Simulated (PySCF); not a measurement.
# [Mn(NCO)4]2-: what the settings change

[Mn(NCO)4]2- holds Mn(II), d5, at total charge -2. The structure is a PBE0-D3(BJ)/def2-SVP, IEF-PCM water geometry optimised for multiplicity 6; coordination tetrahedral, point group Cs, metal–donor distances 2.06 Å.

```
13

Mn    0.000    0.000    0.000
N     1.189    1.183    1.189
C     1.878    1.866    1.878
O     2.572    2.553    2.572
N     1.182   -1.190   -1.190
C     1.869   -1.865   -1.889
O     2.559   -2.544   -2.594
N    -1.190   -1.190    1.182
C    -1.889   -1.865    1.869
O    -2.594   -2.544    2.559
N    -1.192    1.178   -1.192
C    -1.869    1.884   -1.869
O    -2.552    2.592   -2.552
```

Method (PySCF 2.14, density fitting): CASSCF(5,5) with orbitals averaged over all microstates of the shell, strongly contracted NEVPT2 on the averaged canonical orbitals; basis x2c-TZVPall on the metal, x2c-SVPall elsewhere; spin-free X2C; IEF-PCM water; spin-orbit coupling by state interaction with the mean-field operator over all roots.

Base run: NEVPT2 ground state 6A' (from 6A1), next 4A'' (from 4T1) at 24133, then 4A'' (from 4T1) at 24155 cm⁻¹, 10Dq(CASSCF) 3927, B(CASSCF) 1026, ζ 302 cm⁻¹, g 2.002 2.002 2.002, μeff(300 K) 5.92 μB.

Problem. What happens with orbitals averaged over the highest spin alone?

Solution. NEVPT2 ground state 6A' (from 6A1), next 4A'' (from 4T1) at 24602, then 4A'' (from 4T1) at 24622 cm⁻¹, 10Dq(CASSCF) 3894, B(CASSCF) 1072, ζ 313 cm⁻¹, g 2.002 2.002 2.002, μeff(300 K) 5.92 μB.

Time and hardware: of two timed runs behind this (inputs of 13 atoms), the shorter needed 32 s of wall time and the longer 47 s, on one thread of Intel Xeon Platinum 8488C. The hosts were shared, so the times are rough.
